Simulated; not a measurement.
Two members of one family (Series TiF3X), computed with an electronic-structure code in the gas phase. The two geometries come from different levels. A negative affinity means that the extra electron isn't bound at that geometry and level; within about 0.2 eV of zero the sign isn't settled. Binding counts from free atoms in the multiplicity of their measured ground term, without zero-point energy. Names give formal oxidation states. A dash marks a value that wasn't run or was left out as unsound. The structures are stationary points that may keep the symmetry of their start. Remarks come from the PBE and PBE0 runs and from stability tests at other levels; not every state was tested. A HOMO above zero means that the electron is unbound at that level and held by the basis, or that self-interaction error raises the level; the energy of removing that electron tells which. HOMO above LUMO (over both spins in singlets and doublets, within one spin in higher multiplets; at PBE or PBE0), or a gap under 0.15 eV within one spin, warns that the state may not be the lowest or that an electron is smeared out.

First: Ti(NH2)F3 (singlet, charge 0, PBE0-D4/def2-SVP geometry).

Cartesian coordinates in Å:
```
Ti -0.5934 -0.2078 -0.3448
N 0.9459 0.2833 0.5357
H 1.1607 0.0540 1.5039
H 1.6818 0.8569 0.1284
F -1.2356 -1.6053 0.4621
F -0.1977 -0.4687 -2.0175
F -1.7616 1.0876 -0.2679
```

| level | HOMO (eV) | LUMO (eV) | gap (eV) | vertical EA (eV) | binding per atom (eV) |
| --- | --- | --- | --- | --- | --- |
| PBE-D4/def2-TZVPD | -7.10 | -3.38 | 3.71 | -0.05 | – |
| r2SCAN-D4/def2-TZVPD | -7.40 | -3.28 | 4.12 | -0.08 | – |
| B3LYP-D4/6-31G | -8.05 | -2.56 | 5.49 | – | 4.23 |
| PBE0-D4/def2-TZVP | -8.57 | -2.34 | 6.22 | – | 4.29 |
| ωB97X-V/def2-TZVP | -11.02 | 0.03 | 11.05 | – | 4.33 |

Metal–donor distances: 1 × N 1.84 Å, 3 × F 1.74 to 1.75 Å. Remarks: HOMO above zero (-1 doublet), gap within one spin near zero at PBE or PBE0 (-1 doublet).

Second: TiMeF3 (singlet, charge 0, r2SCAN-D4/def2-SVP geometry).

```xyz
8

Ti    0.492    0.812    0.196
C    -0.543   -0.896   -0.216
H     0.069   -1.543   -0.868
H    -1.485   -0.635   -0.729
H    -0.767   -1.422    0.728
F    -0.540    1.788    1.202
F     0.829    1.571   -1.334
F     1.945    0.326    1.022
```

Estimate the same table for the second.


| level | HOMO (eV) | LUMO (eV) | gap (eV) | vertical EA (eV) | binding per atom (eV) |
| --- | --- | --- | --- | --- | --- |
| PBE-D4/def2-TZVPD | -7.35 | -3.54 | 3.81 | 0.02 | – |
| r2SCAN-D4/def2-TZVPD | -7.67 | -3.41 | 4.26 | 0.02 | – |
| B3LYP-D4/6-31G | -8.55 | -2.74 | 5.82 | – | 4.27 |
| PBE0-D4/def2-TZVP | -8.88 | -2.45 | 6.43 | – | 4.31 |
| ωB97X-V/def2-TZVP | -11.32 | -0.05 | 11.27 | – | 4.32 |

Metal–donor distances: 1 × C 2.04 Å, 3 × F 1.74 Å. Remarks: HOMO above zero (-1 doublet), gap within one spin near zero at PBE or PBE0 (-1 doublet).

Wall time of the runs: B3LYP-D4/6-31G single point (2 runs, 7 to 8 atoms), 0.95 to 1.1 s each; PBE0-D4/def2-TZVP single point (6 runs, 7 to 8 atoms), 1.8 to 11 s each; wB97X-V/def2-TZVP single point (2 runs, 7 to 8 atoms), 5.5 to 7.5 s each; PBE-D4/def2-TZVPD single point (4 runs, 7 to 8 atoms), 2.1 to 19 s each; PBE0-D4/def2-SVP relaxation (7 atoms), 8 s; r2SCAN-D4/def2-SVP relaxation (8 atoms), 9 s; r2SCAN-D4/def2-TZVPD single point (4 runs, 7 to 8 atoms), 3.7 to 43 s each. They ran on 4 threads of Arm Neoverse V1 or Arm Neoverse V2. Launch command: `dft run in.yaml --threads 4 --pin off --events-out ev --progress --plain --max-ram 3916MiB`. This isn't a like-for-like benchmark. The hosts were shared, and the program was a development build.
